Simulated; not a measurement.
Consider the substitution at a C–Si bond: `CN[SiH](C)N` + `[NH2][Hf]([OH])([OH])[OH]` → `C[O][Hf]([NH2])([OH])[OH]` + `CN[SiH2]N`.

Program: an electronic-structure code. Geometries: PBE0-D4/def2-TZVP. ΔE: electronic, gas phase. CBS: MP2 limit from def2 TZ/QZ plus the TZ coupled-cluster correction, frozen cores. Functionals use def2-TZVPP. B3LYP here is the variant with VWN-RPA as its local correlation; programs differ in this. def2 core potentials past Kr. For Hf outer-core shells are correlated without core-valence functions, which leaves a few kJ/mol of doubt a bond. Each species was taken in one conformer, which may not be the lowest.

CCSD(T)/CBS gives +23.7 kcal/mol.

(1) Another level gave +21.9 kcal/mol. Which?
A. SCS-MP2/def2-TZVPP
B. PBE0-D4/def2-TZVPP
C. HF/def2-TZVPP
D. B3LYP/def2-TZVPP

Largest T1 diagnostic among the species: 0.015.

Results:

(1) A. SCS-MP2/def2-TZVPP 21.9, PBE0-D4 23.2, HF/def2-TZVPP 19.0, B3LYP 20.5 kcal/mol.

In def2-TZVPP, CCSD(T) changes the Hartree–Fock value by +3.4 kcal/mol (the triples alone add +0.2 kcal/mol) and MP2 changes it by +4.9 kcal/mol. The D4 term adds +1.4 kcal/mol with B3LYP and +0.8 kcal/mol with PBE0; it sums over pairs of atoms, weighted by their polarisabilities, and B3LYP, whose exchange is more repulsive, gets the larger term.

CCSD(T)/CBS has its own doubt, a few kJ/mol and more with outer-core shells, so smaller differences from it don't rank the levels.

Wall times of runs on species here (10 to 15 atoms): PBE0-D4/def2-TZVPP single point (4 runs), 2 to 3.7 s each on 2 to 4 threads, plus one NVIDIA H100 GPU for one of the runs; CCSD(T)/def2-TZVPP single point (4 runs), 6.5 s to 14 min each on 2 to 4 threads, plus one NVIDIA H100 GPU for one of the runs. They ran on AMD EPYC 7B13 or Arm Neoverse V2 (where recorded). Some hosts and some GPUs were shared, so the times are rough. The program was a development build.
